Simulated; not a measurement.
The numbers below are computed, except where a source is named.
Os4+, configuration [Xe] 4f14 5d3.75 6d0.25 (fractional occupations, a model configuration). Level of theory: scalar-relativistic Kohn-Sham, Wu-Cohen GGA, spin-unpolarised, spherical densities, point nucleus (a radial shooting solver on a logarithmic mesh with Libxc functionals).

Unscreened Slater integrals over Kohn-Sham orbitals (cm^-1).

integral    value
F0(6d,6d)   52646
F2(6d,6d)   28517
F4(6d,6d)   19609
F0(6d,5d)   66260
F2(6d,5d)   18085
F4(6d,5d)  8654.7
G0(6d,5d)  4362.3
G2(6d,5d)  5793.5
G4(6d,5d)  4852.0
F0(6d,5p)   68630
F2(6d,5p)   14862
G1(6d,5p)  8558.3
G3(6d,5p)  6108.7
F0(6d,4f)   72182
F2(6d,4f)  7630.5
F4(6d,4f)  3263.8
G1(6d,4f)  2210.7
G3(6d,4f)  2201.2
G5(6d,4f)  1796.3
F0(5d,5d)  130040
F2(5d,5d)   68868
F4(5d,5d)   46040
F0(5d,5p)  146160
F2(5d,5p)   73548
G1(5d,5p)   88564
G3(5d,5p)   55111
F0(5d,4f)  165990
F2(5d,4f)   40478
F4(5d,4f)   19220
G1(5d,4f)   14396
G3(5d,4f)   13207
G5(5d,4f)   10472
F0(5p,5p)  172210
F2(5p,5p)   93201
F0(5p,4f)  210870
F2(5p,4f)   66989
G2(5p,4f)   27530
G4(5p,4f)   22778
F0(4f,4f)  363250
F2(4f,4f)  177890
F4(4f,4f)  112710
F6(4f,4f)   81411

Derived for the open shells (J is the average intra-shell exchange parameter used in DFT+U). 5d: Racah B = F2/49 - 5 F4/441 = 883.5 cm^-1, C = 35 F4/441 = 3654 cm^-1, C/B = 4.14, F4/F2 = 0.669, J = (F2 + F4)/14 = 8208 cm^-1. 6d: Racah B = F2/49 - 5 F4/441 = 359.6 cm^-1, C = 35 F4/441 = 1556 cm^-1, C/B = 4.33, F4/F2 = 0.688, J = (F2 + F4)/14 = 3438 cm^-1.

The calculation behind this took 0.24 s on one thread (processor not recorded).
